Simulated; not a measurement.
`CC(O)C(=O)OC(C(F)(F)F)C(F)(F)F`, relaxed with RKS PBE-D4/def2-SVP from a rough embedded geometry. The force threshold is 0.03 eV/Å; the program also tests the step.

Total charge 0; spin multiplicity 1.

Start:

```xyz
21

C    -1.068   -1.099   -2.294
C    -0.876    0.371   -2.033
O    -0.476    1.014   -3.253
C     0.219    0.577   -0.878
O     1.091    1.338   -0.972
O    -0.129   -0.180    0.170
C     0.778    0.007    1.332
C     0.831   -1.246    2.160
F     1.222   -2.250    1.408
F     1.634   -1.122    3.204
F    -0.438   -1.571    2.638
C     0.301    1.136    2.226
F     0.176    2.278    1.485
F     1.112    1.346    3.228
F    -0.949    0.875    2.744
H    -1.474   -1.615   -1.523
H    -1.746   -1.195   -3.221
H    -0.143   -1.548   -2.665
H    -1.816    0.841   -1.704
H    -0.010    1.857   -2.995
H     1.763    0.186    0.942
```

(1) How much energy does the relaxation release, and in how many steps? (Estimate.)

(2) Which bonds change most? (Estimate.)

(3) Give the relaxed structure. (Best estimate.)

Answers

(1) The program gave: 93.33 kJ/mol, in 13 steps.

(2) The program gave: C1–H16 from 1.012 to 1.107 Å; C2–C4 from 1.604 to 1.521 Å; O6–C7 from 1.486 to 1.421 Å; C4–O5 from 1.161 to 1.215 Å.

(3) The program gave:
```xyz
21

C    -1.242   -1.073   -2.173
C    -0.783    0.387   -2.058
O    -0.244    0.852   -3.266
C     0.242    0.556   -0.948
O     1.354    1.016   -1.121
O    -0.231    0.132    0.260
C     0.667    0.212    1.358
C     0.924   -1.220    1.852
F     1.464   -1.939    0.845
F     1.787   -1.216    2.885
F    -0.207   -1.832    2.242
C     0.062    1.166    2.401
F    -0.175    2.359    1.817
F     0.922    1.352    3.420
F    -1.098    0.705    2.900
H    -1.720   -1.419   -1.236
H    -1.968   -1.156   -3.004
H    -0.376   -1.726   -2.403
H    -1.664    1.009   -1.750
H     0.650    1.193   -3.046
H     1.636    0.641    1.025
```
